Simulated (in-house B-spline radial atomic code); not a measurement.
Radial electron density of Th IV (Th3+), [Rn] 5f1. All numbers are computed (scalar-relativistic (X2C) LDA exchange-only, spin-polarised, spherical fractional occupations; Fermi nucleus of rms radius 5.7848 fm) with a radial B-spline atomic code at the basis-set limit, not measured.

One-electron X2C: radii and densities carry no picture-change correction, so inner-shell <1/r> comes out high (for 1s by about 2 % at Z = 33, 5 % at 54, 10 % at 75, 30 % at 118) and <r> low.

Columns: r (bohr), 4πr²n(r) (electrons per bohr), bar.

```
0.000222    5.517 #
0.000277     7.32 ##
0.000344    9.586 ##
0.000429    12.54 ###
0.000534    16.28 ####
0.000664    20.98 #####
0.000827    26.91 #######
 0.00103    34.27 #########
 0.00128    43.16 ###########
  0.0016    54.07 ##############
 0.00199     66.5 #################
 0.00247     80.3 ####################
 0.00308    95.36 ########################
 0.00383    110.1 ############################
 0.00477    123.4 ###############################
 0.00594    133.1 #################################
 0.00739    137.3 ##################################
  0.0092      135 ##################################
  0.0114    127.3 ################################
  0.0143    117.4 #############################
  0.0177    112.9 ############################
  0.0221    119.8 ##############################
  0.0275    139.7 ###################################
  0.0342    163.7 #########################################
  0.0426    175.7 ############################################
   0.053    165.4 #########################################
   0.066      144 ####################################
  0.0822    138.9 ###################################
   0.102    157.2 #######################################
   0.127      167 ##########################################
   0.159    138.2 ###################################
   0.197    104.5 ##########################
   0.246    106.7 ###########################
   0.306    119.2 ##############################
   0.381    96.64 ########################
   0.474    58.16 ###############
    0.59    39.84 ##########
   0.734    34.65 #########
   0.914    25.32 ######
    1.14    15.34 ####
    1.42    10.25 ###
    1.76    7.243 ##
    2.19    4.002 #
    2.73    1.469 
     3.4   0.3345 
    4.23  0.04518 
    5.27 0.003544 
    6.56 0.0001805
```

On this grid the curve has 4 maxima, near 0.00739, 0.0426, 0.127, 0.306 bohr.

The 6p up radial function P(r) = rR(r), positive near the nucleus:

| r (bohr) | P |
| --- | --- |
| 0.000429 | 0.0009388 |
| 0.000664 | 0.001683 |
| 0.00103 | 0.003072 |
| 0.0016 | 0.005708 |
| 0.00247 | 0.01062 |
| 0.00383 | 0.0199 |
| 0.00594 | 0.03675 |
| 0.0092 | 0.06517 |
| 0.0143 | 0.1074 |
| 0.0221 | 0.1516 |
| 0.0342 | 0.1584 |
| 0.053 | 0.05951 |
| 0.0822 | -0.1423 |
| 0.127 | -0.2026 |
| 0.197 | 0.116 |
| 0.306 | 0.2863 |
| 0.474 | -0.2371 |
| 0.734 | -0.3844 |
| 1.14 | 0.4461 |
| 1.76 | 0.8664 |
| 2.73 | 0.4472 |
| 4.23 | 0.07414 |
| 6.56 | 0.002652 |

Cost: a run of the calculation behind this needed 0.4 s on one thread (processor not recorded).
